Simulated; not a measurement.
A made-up structure of CH6B2O, closed shell:

B1  (0.676, -0.937, -0.389)
B2  (-0.053, -0.059, -1.102)
O3  (-0.980, 1.227, -0.567)
C4  (0.749, -0.870, 1.019)
H5  (-0.625, 2.128, -0.505)
H6  (-1.930, 1.140, -0.391)
H7  (-0.022, -0.238, -2.299)
H8  (0.380, -1.807, 1.442)
H9  (0.155, -0.039, 1.417)
H10  (1.791, -0.737, 1.318)
(Å)

It is relaxed with PBE-D4/def2-SVP and then PBE0-D4/def2-TZVP. Atoms count as bonded within 1.22 times the sum of their covalent radii (H–H: 0.88 Å). The end point is not checked to be a true minimum.

**Question.** Does its bonding change? (A judgement: the text doesn't fix the answer.)

**Answer.** The calculation gives: No: no bond forms or breaks.

Where it ends: The first stage lowers the energy by 3.50 eV in 13 steps. It ends as CH₆B₂O ([CH3][B][BH][OH2]):
B1  (0.375, -0.483, 0.098)
B2  (-0.240, 0.186, -1.126)
O3  (-1.181, 1.466, -0.805)
C4  (0.980, -1.137, 1.343)
H5  (-0.832, 2.249, -1.245)
H6  (-2.074, 1.309, -1.136)
H7  (-0.205, 0.001, -2.306)
H8  (0.650, -2.163, 1.531)
H9  (0.597, -0.534, 2.183)
H10  (2.071, -1.087, 1.406)
(Å)

Labels in which every atom is bracketed show which atoms are joined, not bond orders.

For scale, one of the runs: PBE0-D4/def2-TZVP relaxation, 160 basis functions, launched by `dft run in.yaml --threads 2 --pin off --events-out ev --progress --plain --max-ram 4352MiB`. The run took about 21 s on 2 CPU threads of an AMD EPYC 7R43 (shared host).
